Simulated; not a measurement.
Start from `CC/C=C/N` and change one atom or group (the configuration at the double bond changes too) to get `N/C=C\[SiH2]I`.

PBE0-D4/def2-TZVP geometries, multiplicity 1. Each molecule was computed in one conformer, which needn't be the lowest.

Elements past krypton have def2 core potentials.

```tsv
property	`CC/C=C/N`
size of the dipole moment (ωB97M-V/def2-TZVPP) / D	1.39
size of the dipole moment (B3LYP/def2-TZVPP) / D	1.41
HOMO–LUMO gap (PBE0/def2-TZVPP) / eV	6.82
LUMO energy (ωB97M-V/def2-TZVPP) / eV	2.63
HOMO–LUMO gap (ωB97M-V/def2-TZVPP) / eV	10.58
HOMO energy (PBE/def2-TZVPP) / eV	-4.60
```

(1) What does the change do to each property? (An estimate is asked.)

Answers

(1) Computed: 
```json
{"property": "size of the dipole moment (ωB97M-V/def2-TZVPP) / D", "`N/C=C\\[SiH2]I`": "2.85", "shift": "1.46"}
{"property": "size of the dipole moment (B3LYP/def2-TZVPP) / D", "`N/C=C\\[SiH2]I`": "2.82", "shift": "1.41"}
{"property": "HOMO–LUMO gap (PBE0/def2-TZVPP) / eV", "`N/C=C\\[SiH2]I`": "5.76", "shift": "-1.06"}
{"property": "LUMO energy (ωB97M-V/def2-TZVPP) / eV", "`N/C=C\\[SiH2]I`": "1.10", "shift": "-1.53"}
{"property": "HOMO–LUMO gap (ωB97M-V/def2-TZVPP) / eV", "`N/C=C\\[SiH2]I`": "9.75", "shift": "-0.83"}
{"property": "HOMO energy (PBE/def2-TZVPP) / eV", "`N/C=C\\[SiH2]I`": "-5.41", "shift": "-0.81"}
```

With PBE0 the HOMO falls by 0.77 eV and the LUMO falls by 1.81 eV, so the gap narrows by about 1.04 eV. PBE moves the HOMO by -0.81 eV and ωB97M-V by -0.70 eV. Dipoles are sizes alone; their direction can turn.

B3LYP here is the variant with VWN-RPA as its local correlation; programs differ in this.

Spin–orbit coupling is left out; it splits and shifts lone-pair levels of the heavy atoms by tenths of an eV.

Positive LUMOs are unbound, so they and the gaps depend on the basis.

Wall times of runs on species here (11 to 14 atoms): PBE0-D4/def2-TZVPP single point (2 runs), 2.6 to 4.7 s each; wB97M-V/def2-TZVPP single point (2 runs), 10 to 17 s each; PBE0-D4/def2-TZVP relaxation (2 runs), 24 to 45 s each. They ran on 4 threads of Arm Neoverse V1 or Arm Neoverse V2. The hosts were shared, and the program was a development build.
